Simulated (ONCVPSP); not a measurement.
# Cutoff test, Cr, ONCV

ONCVPSP 4.0.1 input, shortened (lines: element, Z, core and valence counts, functional; n l f; lmax; l rc ep ncon nbas qcut; lloc lpopt rc5 dvloc0; l nproj debl; icmod fcfact rcfact), PBEsol, scalar-relativistic:

```
  Cr 24.00    5    2  -116133      upf
    1    0    2.00
    2    0    2.00
    2    1    6.00
    3    0    2.00
    3    1    6.00
    3    2    5.00
    4    0    1.00
    2
    0    2.70    0.00    5    8    3.00
    1    2.15    0.16    4    8    4.00
    2    1.40    0.00    5    9   12.30
    4    3    0.95    0.00
    0    2    2.50
    1    2    4.00
    2    3    1.90
    1    0.65    0.00
```

**Question.** For each optimised wave give the share of its norm inside rc, the residual kinetic energy above qcut (Ha) and the cutoffs (Ha) for errors of 10, 1, 0.1 and 0.01 mHa per electron.

**Answer.**

```
         wave  norm inside rc  residual KE  10 mHa  1 mHa  0.1 mHa     0.01 mHa
           4s           0.332      1.3e-04     2.0    3.4      4.9         14.1
s projector 2           0.140      1.9e-02     5.0    8.7     18.4         22.4
p projector 1           0.181      1.1e-03     1.3    8.6     41.0         49.6
p projector 2           0.107      5.8e-02    46.6   59.0     76.3  not reached
           3d           0.578      6.8e-06    44.3   54.7     62.8         71.8
d projector 2           0.082      2.4e-06    42.9   54.9     63.9         71.2
d projector 3           0.132      1.8e-05    50.1   61.2     70.0         77.9
```

The occupied waves need 55 Ha and 63 Ha for 1 and 0.1 mHa. Note: ghosts flagged at negative energy: s at -57.7 eV; GHOST(+) flagged for p at 95.6 eV. A true bound ghost makes a file unfit for plane-wave use. 1 of 4 tests not solved or not reliable.

Time and hardware: the ONCVPSP run behind this took 3.8 s on one thread (processor not recorded).
